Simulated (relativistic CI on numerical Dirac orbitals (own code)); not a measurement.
Forbidden transitions in Db XXIV

Method of calculation: Dirac-Coulomb-Breit CI, orbitals from a KLI potential per configuration, model QED, unscaled Slater integrals (own radial code, finite nucleus).

Configurations in the expansion (outside the closed core [Xe] 4f14): 5d10 5f2 6s2, 5d10 5f3 6s, 5d10 5f2 6s 6p, 5d10 5f 6s2 6p, 5d10 5f2 6s 6d, 5d10 5f 6s 6p2, 5d10 5f 6s2 5g, 5d9 5f3 6s2, 5d10 5f3 6d, 5d10 5f 6s2 6d, 5d10 5f2 6s 6f, 5d10 6s2 6p 6d, 5d10 5f3 5g, 5d10 6s2 5g 6p, 5d10 5f2 6p 6d, 5d10 5f2 5g 6p, 5d10 5f 6s2 7s, 5d10 5f 6s2 6f, 5d10 5f 6s 6p 6f, 5d10 5f 6s 6d2, 5d9 5f2 6s2 6p, 5d10 6s2 6p2, 5d10 6s 6p3, 5d10 6s 6p2 6d, 5d10 6s2 6d2, 5d10 6s 6p 6d2, 5d10 6s 6d3, 5d10 6s2 5g2, 5d10 6s 5g2 6p, 5d10 6s 5g2 6d, 5d10 5f 6s 6p 6d, 5d10 5f 6p2 6d, 5d10 5f 6p 6d2, 5d10 6s 5g 6p 6d, 5d10 5f 6s 5g 6p, 5d10 5f 5g 6p2, 5d10 6s 5g 6p2, 5d10 5f 5g 6p 6d, 5d10 6s2 6f2, 5d10 6s 6p 6f2, 5d10 6s 6d 6f2, 5d10 6s2 6p 6f, 5d10 6s 6p2 6f, 5d10 6s 6p 6d 6f, 5d10 6s2 5g 6d, 5d10 6s 5g 6d2. Double excitations out of closed p, d and f shells are left out; levels of such configurations are missing from the list, as are those of other unlisted configurations, and high levels can miss mixing partners. Some configurations lack a partner that the ground configuration has and come out too high, among them 5d10 5f2 6s 6f, 5d9 5f2 6s2 6p.

| λ vac (nm) | Lower | Upper | Type | A (s⁻¹) | log gf |
| --- | --- | --- | --- | --- | --- |
| 8.2572 | 5d10 5f3 6s 5I°_5 [8] | 5d10 5f3 6d 5L°_7 [399] | E2 | 1.07e+07 | -3.78 |
| 8.2642 | 5d10 5f3 6s 5I°_5 [8] | 5d10 5f3 6d 5K°_6 [396] | E2 | 5.57e+06 | -4.13 |
| 8.3364 | 5d10 5f3 6s 5I°_4 [6] | 5d10 5f3 6d 5I°_4 [365] | E2 | 1.68e+07 | -3.80 |
| 8.3408 | 5d10 5f3 6s 5I°_4 [6] | 5d10 5f3 6d 3G°_3 [364] | E2 | 6.34e+06 | -4.33 |
| 8.4051 | 5d10 5f3 6s 5I°_5 [8] | 5d10 5f3 6d 5I°_4 [365] | E2 | 3.13e+07 | -3.52 |
| 8.4096 | 5d10 5f3 6s 5I°_5 [8] | 5d10 5f3 6d 3G°_3 [364] | E2 | 3.39e+07 | -3.60 |
| 8.4167 | 5d10 5f3 6s 5F°_1 [12] | 5d10 5f3 6d 3F°_2 [390] | E2 | 1.44e+07 | -4.12 |
| 8.4189 | 5d10 5f3 6s 5F°_1 [12] | 5d10 5f3 6d 5H°_3 [389] | E2 | 2.43e+07 | -3.74 |
| 8.4230 | 5d10 5f3 6s 5I°_4 [6] | 5d10 5f3 6d 5K°_5 [343] | E2 | 2.71e+07 | -3.50 |
| 8.4399 | 5d10 5f3 6s 5I°_4 [6] | 5d10 5f3 6d 5L°_6 [338] | E2 | 3.76e+07 | -3.28 |
| 8.4422 | 5d10 5f3 6s 5I°_6 [14] | 5d10 5f3 6d 5L°_7 [399] | E2 | 1.36e+07 | -3.66 |
| 8.4465 | 5d10 5f3 6s 5F°_2 [13] | 5d10 5f3 6d 3F°_2 [390] | E2 | 2.83e+07 | -3.82 |
| 8.4487 | 5d10 5f3 6s 5F°_2 [13] | 5d10 5f3 6d 5H°_3 [389] | E2 | 1.57e+07 | -3.93 |
| 8.4495 | 5d10 5f3 6s 5I°_6 [14] | 5d10 5f3 6d 5K°_6 [396] | E2 | 1.99e+07 | -3.56 |
| 8.4816 | 5d10 5f3 6s 5I°_5 [18] | 5d10 5f3 6d 5L°_7 [399] | E2 | 2.13e+07 | -3.46 |
| 8.4890 | 5d10 5f3 6s 5I°_5 [18] | 5d10 5f3 6d 5K°_6 [396] | E2 | 1.92e+07 | -3.57 |
| 8.4931 | 5d10 5f3 6s 5I°_5 [8] | 5d10 5f3 6d 5K°_5 [343] | E2 | 2.20e+07 | -3.58 |
| 8.4994 | 5d10 5f3 6s 5F°_2 [13] | 5d10 5f3 6d 3P°_0 [376] | E2 | 4.41e+07 | -4.32 |
| 8.5103 | 5d10 5f3 6s 5I°_5 [8] | 5d10 5f3 6d 5L°_6 [338] | E2 | 1.13e+07 | -3.80 |
| 8.5864 | 5d10 5f3 6s 3I°_5 [24] | 5d10 5f3 6d 5L°_7 [399] | E2 | 4.06e+06 | -4.17 |

Terms are leading LS components. Brackets give the number of a level in order of energy, since labels repeat. The list gives strong lines, with weight on those to low levels, among the lowest 400 of 9965 levels, so that lines to higher ones, which can be the strongest, are missing. Levels whose partners in the same complex of configurations lie outside the list can be far off, and so can their lines. Rates are taken at the computed energies, electric ones in the length gauge.

At this charge transitions that keep the count of f electrons are usually good to a few per cent. Terms inside the open d or f shell come out 10 to 20 % too wide with unscaled integrals. Levels that differ in their count of f electrons can be misplaced by several ten thousand cm⁻¹, since the correlation energy of f electrons is missing or only estimated; rates across such gaps can be off by orders of magnitude.

LS names give the leading component of a level, which can be under half, so a name can repeat, a term be missing and a line seem to break the LS rules.

The run behind this took 16 s of wall time on one thread of Arm Neoverse V1. The host was shared, so the time is rough.
